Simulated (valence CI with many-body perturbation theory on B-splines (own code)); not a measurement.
# Ladder of approximations for Ts78+

Computed by relativistic CI+MBPT: three valence electrons over a frozen Dirac-Fock core [Kr], a basis of 9 s, 9 p, 10 d, 8 f, 5 g, 3 h, 1 i functions for each j, with the one-electron correlation potential Σ1, the two-electron term Σ2, the three-electron term Σ3, Breit, model QED; selected CI, second order for the rest (own B-spline code, finite nucleus).

The last digits are not significant, and no measured levels were compared; by estimate large intervals hold to a few tenths of a per cent, small ones and those within an open d or f shell to about a per cent. Only levels of the ground parity were solved; by the run's estimate the other parity begins above the list, which can be wrong where configurations are misplaced. The start configuration was taken from a lighter ion of the sequence.

Each rung adds one term. CI alone is the Dirac-Coulomb CI over the frozen core; QED comes last and gives the full result, which names the levels. Energies are above (4d3/2^3) J=3/2 on the same rung, in cm⁻¹.

Levels are named by their leading jj configuration (3d3/2^4 stands for four electrons in 3d with j = 3/2), which in mixed levels can hold well under half, so a name can repeat and another be missing. Letters in brackets count levels of one name in rising energy.

```csv
Level,CI alone
(4d3/2^2 4d5/2) J=5/2 [a],1566960
(4d3/2^2 4d5/2) J=3/2,1597060
(4d3/2^2 4d5/2) J=9/2,1635620
(4d3/2^2 4d5/2) J=7/2,1639020
(4d3/2^2 4d5/2) J=1/2,1632570
(4d3/2^2 4d5/2) J=5/2 [b],1784590
```

(1) What do these energies become with core correlation, Breit and QED?

(2) How does the ionisation energy move along the ladder, and which term matters most?

Results:

(1) (4d3/2^2 4d5/2) J=5/2 [a] 1552550 (-14407); (4d3/2^2 4d5/2) J=3/2 1583820 (-13245); (4d3/2^2 4d5/2) J=9/2 1611800 (-23826); (4d3/2^2 4d5/2) J=7/2 1617940 (-21087); (4d3/2^2 4d5/2) J=1/2 1618140 (-14430); (4d3/2^2 4d5/2) J=5/2 [b] 1767320 (-17268).

(2) CI alone 6448.1, + Σ1 6451.5, + Σ2 6453.9, + Σ3 6453.8, + Breit 6445.8, + QED 6446.1 eV. The largest step is Breit, -8.0 eV.

The run behind this needed 46 s of wall time on one thread of Arm Neoverse V1. The host was shared, so the time is rough.
